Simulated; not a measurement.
The same group exchange along the group O, S, Se, Te.

Gas-phase electronic energies from the program, PBE0-D4/def2-TZVP geometries. CCSD(T)/CBS adds triple-zeta CCSD(T) − MP2 to the extrapolated MP2 energy (def2 sets, frozen cores). This one scheme is used for every species. Functionals use def2-TZVPP. Elements past krypton have def2 core potentials. For Se, Te outer-core shells are correlated without core-valence functions, which leaves a few kJ/mol of doubt a bond. Scalar relativity is left out up to krypton. Each species was taken in one conformer, which may not be the lowest.

```tsv
reaction	PBE-D4 (kJ/mol)	ωB97X-V (kJ/mol)	MP2/CBS(def2) (kJ/mol)	B2PLYP (kJ/mol)
`O[Si](Cl)(Cl)Cl` + trifluoromethane → `OC(F)(F)F` + trichlorosilane	122	123	141	132
`S[Si](Cl)(Cl)Cl` + trifluoromethane → `FC(F)(F)S` + trichlorosilane	117	114	130	118
`Cl[Si](Cl)(Cl)[SeH]` + trifluoromethane → `FC(F)(F)[SeH]` + trichlorosilane	120	117	136	120
`Cl[Si](Cl)(Cl)[TeH]` + trifluoromethane → `FC(F)(F)[TeH]` + trichlorosilane	115	112	133	114
```

Question: Give the CCSD(T)/CBS values in the same order. (An estimate is asked.)

Answer: the program gave: 133, 121, 126, 120 kJ/mol.

Largest T1 diagnostic: 0.012, for `FC(F)(F)[TeH]`.

Wall-clock times of runs on species here (5 to 6 atoms): PBE-D4/def2-TZVPP single point (10 runs), 0.65 to 3.8 s each; PBE0-D4/def2-TZVP vibrational analysis (10 runs), 11 s to 2.7 min each. They ran on 2 to 4 threads of various Arm Neoverse and Intel Xeon processors (where recorded). Some hosts were shared, so the times are rough. The program was a development build.
